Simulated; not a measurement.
`FBC1(F)C=N1` + NH₃ → `NBF` + `FC1C=N1` at 298.15 K and 1 bar (ligand exchange at a B–C bond).

Calculated with an electronic-structure code (gas phase, PBE0-D4/def2-TZVP geometries, no zero-point term in ΔE). CCSD(T)/CBS adds triple-zeta CCSD(T) − MP2 to the extrapolated MP2 energy (def2 sets, frozen cores). This one scheme is used for every species. Each species was taken in one conformer, which may not be the lowest.

| species | CCSD(T)/CBS energy (Eh) | H − E (kJ/mol) | S (J/(mol·K)) |
| --- | --- | --- | --- |
| `FBC1(F)C=N1` | -356.35270 | 130.9 | 318.5 |
| NH₃ | -56.50880 | 100.5 | 192.4 |
| `NBF` | -181.19761 | 123.9 | 257.1 |
| `FC1C=N1` | -231.70883 | 111.8 | 264.3 |

H − E and S are ideal-gas, rigid-rotor, harmonic terms from PBE0-D4/def2-TZVP, for one conformer and one mirror image of each species. 1 Eh = 2625.50 kJ/mol, R = 8.31446 J/(mol·K).

**Question.** By hand: ΔE, ΔH, ΔS and ΔG.

**Answer.** ΔE = (-181.19761) + (-231.70883) − (-356.35270) − (-56.50880) = -0.04494 Eh = -118.0 kJ/mol. Δ(H − E) = 123.9 + 111.8 − 130.9 − 100.5 = 4.3, so ΔH = -113.7 kJ/mol. ΔS = 257.1 + 264.3 − 318.5 − 192.4 = 10.5 J/(mol·K). ΔG = -113.7 − 298.15 × (10.5)/1000 = -116.8 kJ/mol.

**Question.** By hand: the equilibrium constant, and the temperature at which ΔG would vanish if ΔH and ΔS stayed fixed.

**Answer.** log₁₀ K = −ΔG/(RT ln 10) = 20.5. ΔH and −TΔS have one sign here, so there is no such temperature.

The number of gas molecules stays the same, so ΔS is small and ΔH decides. A doubt of 5 kJ/mol in ΔE shifts log₁₀ K by 0.9 here. Other conformers and mirror images would add mixing entropy, several J/(mol·K) or more a flexible species. These are equilibria of isolated gas molecules and say nothing of rates. Largest T1 diagnostic: 0.013 (customary marks: 0.02 for closed shells, 0.045 for open ones).

ΔS is within the doubt of such terms, so its sign, and with it that verdict, could turn.

Wall times of runs on species here (4 to 8 atoms): PBE0-D4/def2-TZVP relaxation (4 runs), 2.4 to 36 s each; PBE0-D4/def2-TZVP vibrational analysis (4 runs), 7.5 s to 1.9 min each. They ran on 2 threads of various AMD EPYC, Arm Neoverse and Intel Xeon processors (where recorded). Some hosts were shared, so the times are rough. The program was a development build.
